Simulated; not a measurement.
The gradient vanishes at this geometry of C2H8AlN.

```xyz
12

N      0.6516    -0.4190    -0.4219
C     -0.5164    -0.4527     0.4535
C     -1.6987     0.3567    -0.0802
Al     2.2832     0.2240    -0.0948
H      0.4427    -0.8107    -1.3405
H     -0.8411    -1.4963     0.6267
H     -0.2154    -0.0593     1.4382
H     -1.4233     1.4141    -0.2051
H     -2.0260    -0.0244    -1.0602
H     -2.5582     0.2989     0.6052
H      2.5486     0.8405     1.3506
H      3.3528     0.1282    -1.2716
```
Charge 0, spin multiplicity 1.

Problem. Minimum or saddle, according to PBE/def2-TZVP, restricted?

Solution. Minimum. Vibrational wavenumbers (cm⁻¹): 82, 180, 224, 274, 393, 515 (the lowest ones). Another start of this set ends 13.5 kcal/mol lower at this level (C[CH2][AlH][NH2]; Cs).
